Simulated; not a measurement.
Results of a calculation; reference values are marked as such.
Correlation energies from several functionals, in hartree. Species: H 1s1; No2+ [Rn] 5f14; Cr [Ar] 3d5 4s1; Og [Rn] 5f14 6d10 7s2 7p6. Level of theory: non-relativistic Kohn-Sham, exchange-only B88, spin-polarised, spherical densities, point nucleus (a radial shooting solver on a logarithmic mesh with Libxc functionals). Every spin shell is full or empty, so the densities are truly spherical. Functionals are evaluated on that one density, not self-consistently.

| functional | H | No2+ | Cr | Og |
|---|---|---|---|---|
| PW92 | -0.021969 | -10.911 | -1.9348 | -12.883 |
| PZ | -0.022110 | -10.924 | -1.9248 | -12.905 |
| Wigner | 0 | -5.4569 | -1.1070 | -6.4039 |
| Chachiyo | -0.021996 | -10.801 | -1.8982 | -12.759 |
| PBE | -0.0056752 | -6.5810 | -0.98104 | -7.8549 |
| PBEsol | -0.0076321 | -7.3201 | -1.1334 | -8.7200 |
| LYP | 0 | -5.6076 | -1.0062 | -6.5793 |
| PW91 | -0.0062942 | -7.0371 | -1.0713 | -8.3869 |
| OP (B88) | 0 | -5.5374 | -0.96553 | -6.4958 |
| TPSS | 0 | -6.5772 | -0.98099 | -7.8492 |

Time and hardware: 4 timed runs behind this took 0.09 to 0.52 s of wall time each, on one thread (processor not recorded).
